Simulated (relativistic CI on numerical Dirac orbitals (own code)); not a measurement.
# Am6+: 5d photoemission

Computed with this model: Dirac-Coulomb-Breit CI, orbitals from a KLI potential per configuration, QED by a radiative potential, valence Slater integrals scaled by 0.7, multiplet model of photoemission in the sudden approximation; configurations [Rn] 5f3 → [Xe] 4f14 5d9 5f3 6s2 6p6; 300 K; Lorentzian 0.8 eV and Gaussian 0.6 eV FWHM. Energies are those of the free ion, without screening or charge transfer. The energies are binding energies and can lie tens of eV above those of solids. S is read from ⟨S²⟩ = S(S + 1).

free ion: ground-state S = 1.33, centroid 204.78 eV. Peaks (eV, height): 198.2 (73), 199.4 (100), 205.2 (16), 206.6 (15), 209.3 (42), 216.4 (14), 224.7 (14), 226.8 (8).

Strongest unbroadened transitions for free ion:

| Energy (eV) | Relative strength |
| --- | --- |
| 197.83 | 40.4 |
| 197.89 | 43.8 |
| 198.14 | 34.2 |
| 198.43 | 39.0 |
| 199.14 | 23.4 |
| 199.16 | 37.2 |
| 199.43 | 100.0 |
| 199.56 | 42.9 |
| 199.87 | 10.0 |
| 205.14 | 14.5 |
| 206.49 | 14.3 |
| 208.49 | 10.6 |
| 209.19 | 11.3 |
| 209.32 | 76.6 |
| 216.41 | 24.1 |
| 220.80 | 10.6 |
| 224.65 | 28.6 |
| 226.87 | 14.2 |
